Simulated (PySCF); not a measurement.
One ligand Y is varied and pulled off as a radical: Cd(OH)1–Y. Gas-phase values, no solvent. One relaxed conformer stands for each flexible species; it need not be the lowest. Multiplicities are imposed; where one is given, others were not computed. Strings in code marks are SMILES.

Computed with TPSSh-D3(BJ)/def2-TZVP // TPSS-D3(BJ)/def2-SVP (PySCF). All candidates: neutral, multiplicity 1. 

```json
{
  "HOMO–LUMO gap": "5.14 eV",
  "HOMO": "-7.47 eV",
  "LUMO": "-2.33 eV"
}
```

Task: Which member has these values?
A. [Cd(OH)(Cl)]
B. [Cd(OH)(SH)]
C. [Cd(OH)(N(CH3)2)]
D. [Cd(OH)(NH2)]

Result: A, [Cd(OH)(Cl)]. The others give [Cd(OH)(SH)]: 4.80 eV, -6.68 eV, -1.88 eV; [Cd(OH)(N(CH3)2)]: 3.71 eV, -5.11 eV, -1.41 eV; [Cd(OH)(NH2)]: 5.00 eV, -6.41 eV, -1.40 eV
